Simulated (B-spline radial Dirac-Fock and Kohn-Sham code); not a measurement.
**Binding energies of Cm⁶⁴⁺**

System: the Cm⁶⁴⁺ ion in the configuration [Ar] 3d10 4s2 4p2; nuclear rms radius 5.8153 fm (A = 247).

Calculated with a radial atomic solver, using ΔSCF Dirac-Fock with Breit, self-energy and vacuum polarisation, finite nucleus, configuration average. Correlation energy is missing from these numbers. Energies are counted from the vacuum level.

All terms are in eV, carry their sign (relaxation lowers the binding energy) and add up to the binding energy; ⟨r⟩ is the mean radius of the orbital in the initial state.

```tsv
subshell	−ε (Koopmans)	relaxation	Gaunt	retardation	self-energy	vacuum polarisation	binding energy	⟨r⟩ (bohr)
K (1s)	133259.2	-63.55	-616.93	59.46	-407.02	108.34	132339.5	0.013
L1 (2s)	28714.5	-23.36	-78.58	6.34	-68.89	17.79	28567.8	0.053
L2 (2p1/2)	27856.4	-28.82	-130.10	11.80	-7.66	2.45	27704.1	0.043
L3 (2p3/2)	23092.6	-22.72	-81.13	19.58	-6.54	-0.51	23001.3	0.053
M1 (3s)	10198.3	-4.48	-18.10	1.68	-16.85	4.35	10164.9	0.135
M2 (3p1/2)	9817.6	-5.52	-28.82	2.32	-2.39	0.67	9783.9	0.127
M3 (3p3/2)	8649.9	-4.04	-17.95	4.50	-1.93	-0.16	8630.3	0.145
M4 (3d3/2)	8082.6	-5.75	-13.60	1.44	0.91	-0.18	8065.5	0.124
M5 (3d5/2)	7850.0	-5.12	-9.99	1.57	0.34	-0.17	7836.7	0.129
N1 (4s)	4966.6	-0.49	-6.41	0.72	-5.75	1.49	4956.2	0.269
N2,3 (4p)	4540.2	-0.46	-7.41	1.48	-0.73	0.04	4533.2	0.289
```

For the deepest level, K (1s), the Breit terms make up -0.421 % of the binding energy, QED -0.226 % and orbital relaxation -0.048 %.

Spin-orbit splittings: 2p 4702.7 eV, 3p 1153.6 eV, 3d 228.8 eV.

Going to the tabulated ground configuration of the next ion removes an electron from N2,3 (4p), computed at 4533.2 eV. NIST lists 4791 ± 24 eV as the ionisation energy of this species (theoretical), +257.84 eV from the computed value. Where a p, d or f shell is open in either ion the computed value averages over both j values and all terms, while the table refers to the lowest levels; that difference holds spin-orbit splitting (largest in heavy or highly charged ions), term energies where several electrons share open shells, and correlation, and it can reach 10 % or more.
